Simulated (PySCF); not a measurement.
H3NOTe (SMILES N[Te]O), singlet, at a GFN2-xTB geometry (core potentials on Te); TPSS/def2-SVP in PySCF.

Starting point, a job that works:

Input for PySCF:
```python
from pyscf import gto, scf, dft

mol = gto.M(
    atom='''
Te    0.070989    0.008631    0.351819
O    -0.040585    1.463921   -1.016009
H     0.819937    1.673824   -1.379567
N    -0.436754   -1.533795   -0.847437
H     0.223420   -1.686463   -1.598223
H    -1.352836   -1.410960   -1.256686
''',
    basis='def2-svp',
    ecp={'Te': 'def2-svp'},
    charge=0,
    spin=0,
    verbose=3,
)

mf = dft.RKS(mol)
mf.xc = 'tpss'
mf.kernel()
```

It converges to -399.58230 Eh.

Edit:
```diff
 mf = dft.RKS(mol)
-mf.xc = 'tpss'
+mf.xc = ',tpss'
 mf.kernel()
```

### Question
Predict the outcome of the edited job.

### Answer
A comma was put ahead of the name, which keeps the correlation part alone. The run ends without an error, but with the wrong result: -364.80094 Eh against -399.58230 Eh for the correct input (34.78 Eh). Signs: functional in use ,tpss in place of tpss.

Edit:
```diff
 mf = dft.RKS(mol)
-mf.xc = 'tpss'
+mf.xc = 'tpss,lyp'
 mf.kernel()
```

### Question
Predict the outcome of the edited job.

### Answer
The correlation part of another functional was typed. The run ends without an error, but with the wrong result: -399.46914 Eh against -399.58230 Eh for the correct input (71.0 kcal/mol). Signs: functional in use tpss,lyp in place of tpss.
